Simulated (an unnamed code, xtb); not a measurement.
Isomers of CH9FSi3 in order of energy

5 gas-phase structures of CH9FSi3, from a drawn sample of its isomers (lower ones may exist). Each was relaxed with GFN2-xTB; where two conformers were screened, the lower at r2SCAN-D4/def2-SVP//GFN2-xTB is listed:

A. `C[Si](F)([SiH3])[SiH3]`, a singlet
B. `C[SiH2][SiH2][SiH2]F`, a singlet
C. `F[SiH2]C([SiH3])[SiH3]`, a singlet
D. `C[SiH2][Si@H](F)[SiH3]`, a singlet
E. `C[Si@@H]([SiH3])[SiH2]F`, a singlet

Problem. Which do you expect lowest at r2SCAN-D4/def2-SVP//GFN2-xTB, and how would the others follow?

Solution. Calculated order at r2SCAN-D4/def2-SVP//GFN2-xTB: C (0.0), A (3.5), B (4.2), E (5.7), D (6.6) kcal/mol. Less than 1 kcal/mol parts A and B; E and D, so the order within those pairs means little.

Energies above the lowest of each column, in kcal/mol; the last columns are at r2SCAN-D4/def2-SVP geometries:

| structure | GFN2-xTB | HF/STO-3G | r2SCAN-D4/def2-SVP//GFN2-xTB | r2SCAN-D4/def2-SVP | CCSD(T)/def2-SVP + ΔMP2/def2-TZVPP |
| --- | --- | --- | --- | --- | --- |
| C | 0.0 | 8.0 | 0.0 | 0.0 | 0.0 |
| A | 13.2 | 0.0 | 3.5 | 2.6 | 7.0 |
| B | 11.0 | 1.5 | 4.2 | 2.0 | 6.6 |
| E | 11.5 | 2.4 | 5.7 | 3.7 | 7.6 |
| D | 12.5 | 1.7 | 6.6 | 5.5 | 9.1 |

CCSD(T)/def2-SVP + ΔMP2/def2-TZVPP puts C lowest; HF/STO-3G picks A. CCSD(T)/def2-SVP + ΔMP2/def2-TZVPP orders those it was run on as C (0.0), B (6.6), A (7.0), E (7.6), D (9.1) kcal/mol. Less than 1 kcal/mol parts B and A; A and E, so the order within those pairs means little. Flexible structures stand in one conformer each, not always the lowest. ΔMP2 is the change of the MP2 energy from the smaller to the larger basis.

Over these structures GFN2-xTB departs from r2SCAN-D4/def2-SVP//GFN2-xTB by 2.3 kcal/mol on average once a common shift is removed. The r2SCAN-D4/def2-SVP//GFN2-xTB energy: about 3.3 s on a shared host (unnamed code, xtb 6.7.1).

Hardware used for the timed runs behind this: 2 threads of Intel Xeon at 2.7 GHz. The machines were shared with other jobs. The unnamed code was a development build.
